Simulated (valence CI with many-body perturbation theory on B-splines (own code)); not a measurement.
Ladder of approximations for Ra⁵⁴⁺

Calculated by relativistic CI+MBPT: six valence electrons over a frozen Dirac-Fock core [Ar] 3d10, radial functions for each j: 9 s, 9 p, 8 d, 6 f, 3 g, 1 h, with the one-electron correlation potential Σ1, the two-electron term Σ2, the three-electron term Σ3, Breit, model QED; selected CI, second order for the rest, scaled by the run's own slope (own B-spline code, finite nucleus).

The last digits are not significant, and no measured levels were compared; by estimate large intervals hold to a few tenths of a per cent, small ones and those within an open d or f shell to about a per cent. Among the levels kept, up to 640 cm⁻¹ of a level comes from second order outside the variational space, and about a tenth of that is noise between levels of different J, which matters for small intervals.

Each rung adds one term. CI alone is the Dirac-Coulomb CI over the frozen core; QED comes last and gives the full result, which names the levels. Energies are above (4s^2 4p1/2^2 4p3/2^2) J=2 on the same rung, in eV.

Levels are named by their leading jj configuration (3d3/2^4 stands for four electrons in 3d with j = 3/2), which in mixed levels can hold well under half, so a name can repeat and another be missing. Letters in brackets count levels of one name in rising energy.

```tsv
Level	CI alone	Σ1	Σ2	Σ3	Breit	QED	Full
(4s^2 4p1/2^2 4p3/2^2) J=0	11.52	+0.001	-0.111	-0.044	+0.081	-0.008	11.44
(4s^2 4p1/2^2 4p3/2 4d3/2) J=2	206.08	-0.314	-0.264	+0.061	-0.461	-0.570	204.53
(4s^2 4p1/2^2 4p3/2 4d3/2) J=0	209.84	-0.313	-0.297	+0.058	-0.337	-0.574	208.38
(4s^2 4p1/2^2 4p3/2 4d3/2) J=1	210.90	-0.311	-0.367	+0.050	-0.444	-0.578	209.25
(4s^2 4p1/2^2 4p3/2 4d3/2) J=3	211.47	-0.312	-0.292	+0.039	-0.566	-0.568	209.77
(4s^2 4p1/2 4p3/2^3) J=1	239.19	+0.415	+0.440	+0.014	-2.554	+0.162	237.67
(4s^2 4p1/2 4p3/2^3) J=2	244.93	+0.416	+0.319	-0.009	-2.601	+0.173	243.23
(4s^2 4p1/2^2 4p3/2 4d5/2) J=4	258.81	-0.152	-0.311	+0.065	-1.485	-0.447	256.48
(4s^2 4p1/2^2 4p3/2 4d5/2) J=2	263.85	-0.146	-0.536	+0.057	-1.408	-0.470	261.34
(4s^2 4p1/2^2 4p3/2 4d5/2) J=3	277.85	-0.151	-1.087	-0.019	-1.451	-0.451	274.69
(4s^2 4p1/2^2 4p3/2 4d5/2) J=1	282.65	-0.148	-0.913	-0.046	-1.317	-0.454	279.77
(4s 4p1/2^2 4p3/2^3) J=2	382.36	+0.244	+0.035	+0.078	-0.789	-2.151	379.77
(4s 4p1/2^2 4p3/2^3) J=1	398.81	+0.239	-0.379	+0.054	-0.881	-2.040	395.80
(4s^2 4p1/2^2 4d3/2^2) J=2	416.22	-0.626	-0.583	+0.112	-0.918	-1.146	413.06
(4s^2 4p1/2^2 4d3/2^2) J=0	428.11	-0.621	-0.725	+0.061	-0.782	-1.146	424.90
(4s^2 4p1/2 4p3/2^2 4d3/2) J=2 [a]	439.43	+0.100	+0.173	+0.109	-3.065	-0.397	436.35
(4s^2 4p1/2 4p3/2^2 4d3/2) J=1 [a]	439.54	+0.103	+0.127	+0.107	-3.002	-0.435	436.44
(4s^2 4p1/2 4p3/2^2 4d3/2) J=0	440.32	+0.102	+0.164	+0.110	-3.063	-0.412	437.22
(4s^2 4p1/2 4p3/2^2 4d3/2) J=3 [a]	444.63	+0.103	+0.119	+0.086	-3.200	-0.394	441.35
(4s^2 4p1/2 4p3/2^2 4d3/2) J=4	449.70	+0.100	+0.088	+0.054	-3.302	-0.393	446.25
(4s^2 4p1/2 4p3/2^2 4d3/2) J=2 [b]	456.96	+0.104	-0.063	+0.035	-3.068	-0.402	453.56
(4s^2 4p1/2 4p3/2^2 4d3/2) J=3 [b]	468.68	+0.105	-0.869	-0.011	-3.157	-0.396	464.36
(4s^2 4p1/2 4p3/2^2 4d3/2) J=2 [c]	470.48	+0.113	-1.017	-0.009	-2.997	-0.469	466.10
(4s^2 4p1/2 4p3/2^2 4d3/2) J=1 [b]	472.42	+0.120	-1.150	-0.011	-2.919	-0.527	467.93
(4s^2 4p1/2^2 4d3/2 4d5/2) J=3	472.61	-0.448	-0.837	+0.105	-1.900	-1.006	468.52
(4s^2 4p1/2^2 4d3/2 4d5/2) J=4	476.20	-0.414	-0.728	+0.095	-2.008	-0.951	472.20
(4s^2 4p1/2^2 4d3/2 4d5/2) J=2	477.93	-0.447	-0.961	+0.089	-1.878	-1.012	473.72
(4s^2 4p1/2^2 4d3/2 4d5/2) J=1	481.13	-0.458	-1.093	+0.081	-1.734	-1.039	476.89
(4s^2 4p1/2 4p3/2^2 4d3/2) J=1 [c]	481.60	+0.113	-1.123	-0.056	-2.957	-0.459	477.12
(4s^2 4p3/2^4) J=0	488.57	+0.830	+0.725	-0.019	-5.068	+0.315	485.36
(4s^2 4p1/2 4p3/2^2 4d5/2) J=3 [a]	490.05	+0.261	+0.142	+0.115	-3.971	-0.274	486.33
```

The middle columns are the shifts that each term adds.

How does the ionisation energy move along the ladder, and which term matters most?

CI alone 3302.1, + Σ1 3303.8, + Σ2 3304.4, + Σ3 3303.8, + Breit 3300.9, + QED 3300.6 eV. The largest step is Breit, -2.9 eV. NIST lists 3298 ± 5 eV (theoretical).

The calculation behind this took 15 min of wall time on one thread of Intel Xeon at 2.3 GHz. The host was shared with other jobs, which can slow a run.
